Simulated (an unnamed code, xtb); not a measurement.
Pulling on the C5–H7 bond in C2H5Ga (SMILES C=[CH][GaH2]) (multiplicity 1 held, fragments rigid). Energies count from the point at 1.087 Å.
Geometry at that point (charge 0, multiplicity 1):
```xyz
8

Ga    -0.08715     0.10105     0.73306
H     -0.76540     1.51897     0.78933
H      0.22795    -0.70698     2.04227
C      0.34544    -0.60894    -1.04140
C      0.07373     0.08545    -2.14907
H      0.81534    -1.58266    -1.15772
H      0.30336    -0.28541    -3.14482
H     -0.39458     1.06457    -2.11108
```

Restricted levels (R-, RO-) in cc, def2 and unpolarised 6-31G sets keep to the state of the molecule at rest. Unrestricted levels (U-) break spin symmetry where that is lower. Levels need not reach the same state.

Cores are frozen in the correlated methods. Filled d and f shells under p-block atoms count as core.

The values were computed with the unnamed code with Gaussian orbitals; xtb for the GFN methods. Each number belongs to the level named beside it. The GFN methods have no spin term and hold the electronic entropy of 300 K.

Problem. One of these levels gives 4.237 eV for the energy at R = 3.479 Å. Which?
A. R-CCSD(T)/cc-pVDZ
B. R-MP2/cc-pVDZ
C. U-HF/cc-pVDZ
D. GFN2-xTB

Solution. A, R-CCSD(T)/cc-pVDZ. The others give 5.255 (GFN2-xTB), 3.813 (U-HF/cc-pVDZ), 6.052 (R-MP2/cc-pVDZ). This far out, coupled cluster on a closed-shell reference breaks down and its curve can end too high or turn over (here R-CCSD(T) has fallen below U-CCSD(T) in the same basis), so 4.237 eV reflects a failure of the method and is not the bond's true energy.

Doubts at one or more of the structures used: a spin-contaminated determinant (U-HF/cc-pVDZ); a restricted determinant that unrestricted orbitals would lower (R-MP2/cc-pVDZ, R-CCSD(T)/cc-pVDZ); other coupled-cluster roots lie near (R-CCSD(T)/cc-pVDZ); T1 above 0.05 (R-CCSD(T)/cc-pVDZ).
